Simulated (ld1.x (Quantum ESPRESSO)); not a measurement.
Building the RRKJ potential for At (Z = 85) (PBEsol, scalar-relativistic).

Input for ld1.x (Quantum ESPRESSO) 7.5:

```
&input
   title='At', zed=85., rel=1, dft='PBESOL', iswitch=3,
   config='[Xe] 4f14 5d10 6s2 6p5',
   nld=2, rlderiv=2.40, eminld=-3.0, emaxld=5.0, deld=0.02
 /
 &inputp
   pseudotype=2, tm=.false., rho0=0.001, lloc=-1, rcloc=1.30,
   nlcc=.false.,
   file_pseudopw='At.UPF', file_wfcaegen='ae.wfc', file_wfcncgen='nc.wfc', file_beta='beta', file_chi='chi'
 /
2
6S  1  0   2.00   0.00  1.30  1.30  0.0
6P  2  1   5.00   0.00  2.20  2.20  0.0
 &test
   configts(1)='6s2 6p5'
 /
```

Command:

```bash
ld1.x < At.in > At.out
```

Resulting log (shortened: banner, matrices, multipoles, cross overlaps and the repeated all-electron block are left out):

```
[... start of the log left out ...]
     s(1S/1S) =  1.000000  <r> =   0.0153  <r2> =    0.0003  r(max) =   0.0093
     s(2S/2S) =  1.000000  <r> =   0.0643  <r2> =    0.0049  r(max) =   0.0541
     s(2P/2P) =  1.000000  <r> =   0.0588  <r2> =    0.0042  r(max) =   0.0454
     s(3S/3S) =  1.000000  <r> =   0.1659  <r2> =    0.0315  r(max) =   0.1526
     s(3P/3P) =  1.000000  <r> =   0.1685  <r2> =    0.0330  r(max) =   0.1545
     s(4S/4S) =  1.000000  <r> =   0.3633  <r2> =    0.1489  r(max) =   0.3438
     s(4P/4P) =  1.000000  <r> =   0.3886  <r2> =    0.1714  r(max) =   0.3614
     s(3D/3D) =  1.000000  <r> =   0.1528  <r2> =    0.0273  r(max) =   0.1249
     s(5S/5S) =  1.000000  <r> =   0.7883  <r2> =    0.6953  r(max) =   0.7370
     s(5P/5P) =  1.000000  <r> =   0.8950  <r2> =    0.9012  r(max) =   0.8145
     s(4D/4D) =  1.000000  <r> =   0.4065  <r2> =    0.1905  r(max) =   0.3706
     s(4F/4F) =  1.000000  <r> =   0.4178  <r2> =    0.2072  r(max) =   0.3270
     s(5D/5D) =  1.000000  <r> =   1.1231  <r2> =    1.4490  r(max) =   0.9703
     s(6S/6S) =  1.000000  <r> =   1.9516  <r2> =    4.2950  r(max) =   1.7029
     s(6P/6P) =  1.000000  <r> =   2.6279  <r2> =    7.9396  r(max) =   2.1594

     ------------------------ End of All-electron run ------------------------

     --------------------- Generating NC pseudopotential ---------------------

      Generating local potential from pseudized AE potential:
      Matching radius rcloc =   1.3000

      Local pseudo, rcloc= 1.293 Estimated cut-off energy=    15.04 Ry
     Message from routine compute phi:
     negative determinant

      ld=   1.778672 f2ae  3.635828 faenor  0.121566
           0        1286        1285   100.21809323022492

 %%%%%%%%%%%%%%%%%%%%%%%%%%%%%%%%%%%%%%%%%%%%%%%%%%%%%%%%%%%%%%%%%%%%%%%%%%%%%%
     Error in routine compute_chi (1):
     n is too large
 %%%%%%%%%%%%%%%%%%%%%%%%%%%%%%%%%%%%%%%%%%%%%%%%%%%%%%%%%%%%%%%%%%%%%%%%%%%%%%

     stopping ...
```

The run stopped because the Bessel-function wave could not be built (negative determinant in compute_phi), and the routine for χ then failed on it.

The run took about 0.1 s on one core of a shared server CPU.
